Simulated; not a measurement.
Values are calculated unless marked as measured or tabulated.
Exchange energies: the exact (Fock) value of the Kohn-Sham orbitals and density-functional approximations, in hartree. Species: Tc2+ [Kr] 4d5; Rg [Rn] 5f14 6d10 7s1. Code: a radial shooting solver on a logarithmic mesh with Libxc functionals. Model: non-relativistic Kohn-Sham, exchange-only LDA, spin-polarised, spherical densities, point nucleus. Every spin shell is full or empty, so the densities are truly spherical. Functionals are evaluated on that one density, not self-consistently.

\begin{tabular}{lrr}
functional & Tc2+ & Rg \\ \hline
exact & -123.900 & -586.687 \\
LDA & -117.48 & -567.39 \\
B88 & -123.94 & -586.84 \\
PBEsol & -120.93 & -577.36 \\
revPBE & -123.56 & -585.02 \\
WC & -122.75 & -583.41 \\
AM05 & -117.96 & -568.23 \\
SOGGA & -120.91 & -577.33 \\
G96 & -124.31 & -589.37 \\
APBE & -124.32 & -587.62 \\
TPSS & -123.63 & -583.65 \\
SCAN & -124.15 & -586.37 \\
\end{tabular}

Run times: of two timed runs behind this, the shorter took 0.13 s of wall time and the longer 0.25 s, on one thread (processor not recorded).
